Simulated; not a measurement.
Ligand-field states of trans-Cu(NH3)2(malonaldehydate)2 (C6H12CuN2O4) at its PBE-D4/def2-SVP geometry (relaxed as a doublet).

```xyz
25

Cu    0.000    0.000    0.001
N     0.691   -1.197    1.863
H     0.027   -1.911    2.191
H     0.864   -0.567    2.657
H     1.575   -1.684    1.668
N    -0.689    1.195   -1.864
H    -0.029    1.916   -2.186
H    -1.580    1.674   -1.678
H    -0.848    0.564   -2.660
O     1.841   -0.229   -0.845
C     2.721    0.680   -0.820
C     2.674    1.929   -0.161
C     1.607    2.350    0.663
O     0.521    1.749    0.911
H     3.665    0.465   -1.388
H     3.547    2.592   -0.252
H     1.744    3.343    1.167
O    -1.842    0.230    0.847
C    -2.722   -0.679    0.821
C    -2.675   -1.927    0.162
C    -1.608   -2.349   -0.662
O    -0.522   -1.748   -0.910
H    -3.665   -0.464    1.388
H    -3.548   -2.591    0.253
H    -1.745   -3.341   -1.167
```

CASSCF(9,5) on the Cu 3d shell in def2-SVP, averaged with equal weights over 5 doublets, then SC-NEVPT2; no spin–orbit coupling. The space holds no ligand orbitals and no second d shell, so covalent complexes are described poorly.

(1) Estimate the states' energies above the lowest.

## Answers

(1) 
| state | CASSCF (eV) | NEVPT2 (eV) |
| --- | --- | --- |
| doublet 1 | 0.00 | 0.00 |
| doublet 2 | 0.40 | 0.50 |
| doublet 3 | 0.87 | 1.16 |
| doublet 4 | 0.93 | 1.24 |
| doublet 5 | 0.95 | 1.23 |
The lowest NEVPT2 state is a doublet. Hardware: 2 threads of AMD EPYC 7R13 on a shared host and a share (18 GiB) of an NVIDIA H100 80GB HBM3. Wall time 50 s, peak host memory 2.1 GiB.
